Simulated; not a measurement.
Gas-phase electronic energies from the program, PBE0-D4/def2-TZVP geometries. CCSD(T)/CBS is the MP2 limit (def2-TZVPP, def2-QZVPP) plus CCSD(T) − MP2 in def2-TZVPP, frozen cores. This one scheme is used for every species. Functionals use def2-TZVPP. Elements past krypton have def2 core potentials. For In outer-core shells are correlated without core-valence functions, which leaves a few kJ/mol of doubt a bond. One conformer a species, not always the lowest.

`C=[C]([SiH3])[InH][Cl]` + H₂ → `C=[CH][InH][Cl]` + SiH₄  (hydrogenolysis of a C–Si bond)

```csv
level,ΔE (kcal/mol)
B97M-V,-4.3
CAM-B3LYP,-7.0
```

Question: What does CCSD(T)/CBS give? (An estimate is asked.)

Answer: The calculation gave: -2.8 kcal/mol. The listed levels differ from it by -1.5, -4.2 kcal/mol.

Largest T1 diagnostic among the species: 0.013.

From r2SCAN to r2SCAN0 (25 % exact exchange), in def2-TZVPP and without D4, ΔE moves by −0.9 kcal/mol. Leaving LDA and LC-ωPBE aside and taking each functional with its dispersion term where it has one, the values, not all of them listed here, spread over 3.7 kcal/mol, from CAM-B3LYP-D4 to revPBE-D4. LDA lies +1.4 kcal/mol from PBE without D4.

CCSD(T)/CBS has its own doubt, a few kJ/mol and more with outer-core shells, so smaller differences from it don't rank the levels.

Wall-clock times of runs on species here (2 to 11 atoms): PBE-D4/def2-TZVPP single point (4 runs), 0.1 to 4.5 s each; PBE0-D4/def2-TZVP relaxation (4 runs), 0.15 to 79 s each. They ran on 2 to 4 threads of AMD EPYC 9R45 (where recorded). Some hosts were shared, so the times are rough. The program was a development build.
